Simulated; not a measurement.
Reaction (cleavage of the Si–Si bond): `[SiH3][SiH2]CC=S` + `[GeH3][SeH]` → `[SiH3][Se][GeH3]` + `[SiH3]CC=S`

Isolated molecules relaxed with PBE0-D4/def2-TZVP; ΔE leaves out vibrations. CBS: MP2 limit from def2 TZ/QZ plus the TZ coupled-cluster correction, frozen cores. DFT in def2-TZVPP. For Ge, Se outer-core shells are correlated without core-valence functions, which leaves a few kJ/mol of doubt a bond. Scalar relativity is left out up to krypton. One conformer a species, not always the lowest.

```tsv
level	ΔE (kJ/mol)
ωB97M-V	-63.2
B2PLYP	-63.9
PBE0	-55.8
SCS-MP2/def2-TZVPP	-69.7
SCS-MP2/def2-QZVPP	-71.7
HF/CBS(def2)	-74.4
MP2/CBS(def2)	-74.0
CCSD/CBS(def2)	-65.4
```

Question: What does CCSD(T)/CBS give? (Estimate.)

Answer: The calculation gave: -64.0 kJ/mol. The listed levels differ from it by 0.8, 0.1, 8.2, -5.7, -7.7, -10.4, -10.0, -1.4 kJ/mol.

Largest T1 diagnostic among the species: 0.016.

From PBE to PBE0 (25 % exact exchange), in def2-TZVPP and without D4, ΔE moves by −4.8 kJ/mol. In def2-TZVPP, CCSD(T) changes the Hartree–Fock value by +13.8 kJ/mol (the triples alone add +1.4 kJ/mol) and MP2 changes it by +3.8 kJ/mol.

CCSD(T)/CBS has its own doubt, a few kJ/mol and more with outer-core shells, so smaller differences from it don't rank the levels.

Wall-clock times of runs on species here (6 to 13 atoms): PBE0-D4/def2-TZVPP single point (4 runs), 2.2 to 6.5 s each; PBE0-D4/def2-TZVP vibrational analysis (3 runs), 59 s to 3.3 min each. They ran on 2 to 4 threads of various Arm Neoverse and Intel Xeon processors. The hosts were shared, so the times are rough. The program was a development build.
